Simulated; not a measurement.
Someone meant to run HF/def2-SV(P) on ethylene (C2H4), singlet, at a GFN2-xTB geometry.

The program was given this input:
Input:
```yaml
crystal:
  periodic: [false, false, false]
  atoms:
    - {symbol: C, position_ang: [-0.01328681, -0.00656652, 0.65800535]}
    - {symbol: C, position_ang: [0.01328681, 0.00656652, -0.65800535]}
    - {symbol: H, position_ang: [-0.02089650, 0.90169144, 1.23822259]}
    - {symbol: H, position_ang: [-0.02873771, -0.92622134, 1.21982272]}
    - {symbol: H, position_ang: [0.02873771, 0.92622134, -1.21982272]}
    - {symbol: H, position_ang: [0.02089650, -0.90169144, -1.23822259]}
basis:
  gaussian:
    orbitals: def2-SV_P_.json
hamiltonian:
  xc: hf
accuracy: tight
```
The basis file holds def2-SV(P) in the JSON format of the Basis Set Exchange.

Output, abridged:

```
Error: YAML parse error: error: line 15 column 1: unknown variant `tight`, expected one of low, medium, high
  --> <input>:15:1
   |
13 | hamiltonian:
14 |   xc: hf
15 | accuracy: tight
   | ^ unknown variant `tight`, expected one of low, medium, high
```

Problem. Find the mistake and give the fix.

Solution. accuracy has a value that isn't offered. The program stops before any SCF cycle: `Error: YAML parse error: error: line 15 column 1: unknown variant 'tight', expected one of low, medium, high`. Mend: low, medium or high.
```diff
   xc: hf
-accuracy: tight
```
The mended run converges to -77.96563 Eh.
